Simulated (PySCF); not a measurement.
Constitutional and geometric isomers with formula C2H2N2. Isolated molecules, 0 K electronic values unless said otherwise. Strings in code marks are SMILES.

All values below come from PBE-D3(BJ)/def2-TZVP // B3LYP-D3(BJ)/def2-TZVP run with PySCF. 

```
species         HOMO (eV)  HOMO–LUMO gap (eV)
--------------  ---------  ------------------
`N(=C)C#N`            ___                3.61
`C(=N)=C=N`         -5.09                1.40
`[H]/N=c1\cn1`      -6.01                3.09
```

**Question.** Fill in the missing entries.

**Answer.** 
- `N(=C)C#N`, HOMO (eV): -7.16
